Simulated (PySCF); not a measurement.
# [Tl(OCH3)2]+: from a saddle point downhill

PySCF 2.14.0, RKS PBE0, Tl def2-SVP with ECP60, O def2-SVP, C def2-SVP, H def2-SVP; non-relativistic Hamiltonian with scalar-relativistic core potentials where named; density fitting; no spin-orbit coupling. Relaxed within the symmetry of its start, the geometry (C2v) is

```xyz
11

Tl    0.0000    0.0000    0.0642
O     1.9746    0.0000    0.3235
C     2.9411    0.0000   -0.7302
H     2.5154    0.0000   -1.7445
H     3.5588    0.9035   -0.6123
H     3.5588   -0.9035   -0.6123
O    -1.9746    0.0000    0.3235
C    -2.9411    0.0000   -0.7302
H    -2.5154    0.0000   -1.7445
H    -3.5588   -0.9035   -0.6123
H    -3.5588    0.9035   -0.6123
```

and its lowest harmonic modes are -200, -196, 40, 68, 98, 235 cm⁻¹ (negative: unstable). It was moved along the lowest mode and relaxed again, within the group Cs that the move left.

Question: Where does it end, and how much lower?

Answer: In Cs, nearly C2v, 0.158 eV lower, after 16 steps:
```xyz
11

Tl    0.0000   -0.2888   -0.0396
O     1.9890   -0.4320    0.2086
C     2.9316    0.0721   -0.7245
H     2.8554   -0.4029   -1.7146
H     2.9029    1.1691   -0.8114
H     3.9022   -0.2139   -0.2820
O    -1.9890   -0.4320    0.2086
C    -2.9316    0.0721   -0.7245
H    -2.8554   -0.4029   -1.7146
H    -3.9022   -0.2139   -0.2820
H    -2.9029    1.1691   -0.8114
```

Question: How do the contacts change?

Answer: 
| contact | saddle (Å) | end (Å) |
| --- | --- | --- |
| Tl1–O2 (OCH3) | 1.992 | 2.010 |
| Tl1–O7 (OCH3) | 1.992 | 2.010 |


Question: Is the end a minimum?

Answer: Probably not: 1 of the modes stay unstable (below −25 cm⁻¹), though so soft as to be near the noise; lowest modes -29, 69, 82, 191, 211, 237 cm⁻¹.

State: singlet.

Cost: 4 timed runs behind this (inputs of 11 atoms) took 83 s to 2.4 min of wall time each, on 2 threads of Arm Neoverse V2. The hosts were shared, so the times are rough.
